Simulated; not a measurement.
Molecule: C2H6BO (charge 0, doublet). It need not be the lowest isomer of its formula. 
Structure (B3LYP-D3(BJ)/def2-TZVP minimum search):
SMILES: CC[B]O
```xyz
10

C     -1.7982     0.6019    -0.2241
C     -0.5794    -0.3232    -0.2640
B      0.7648     0.2564     0.2853
O      1.9086    -0.4505     0.3077
H     -1.6230     1.5078    -0.8069
H     -2.6861     0.1109    -0.6270
H     -2.0222     0.9127     0.7978
H     -0.7792    -1.2452     0.2993
H     -0.3831    -0.6547    -1.2931
H      2.6664     0.0188     0.6702
```
Charge 0, spin multiplicity 2.

Basis-set convergence of Hartree-Fock and CCSD(T) correlation energies (hartree) with the program. Valence correlation only, unless marked. UHF or UKS for open shells. Spin-orbit coupling is left out. Non-relativistic.

```
basis    functions       E(HF)  E(corr, CCSD(T))
-------  ---------  ----------  ----------------
cc-pVDZ         86  -178.78509          -0.59680
cc-pVTZ        204  -178.84104          -0.72958
cc-pVQZ        400  -178.85398          -0.77098
```

Extrapolating the two largest sets (X = 3 and 4) as X^-3: E(corr) = (64·(-0.77098) - 27·(-0.72958))/37 = -0.8012 Eh, an estimate of the basis-set limit. The largest set recovers 96.2 % of it, the smallest 74.5 %.
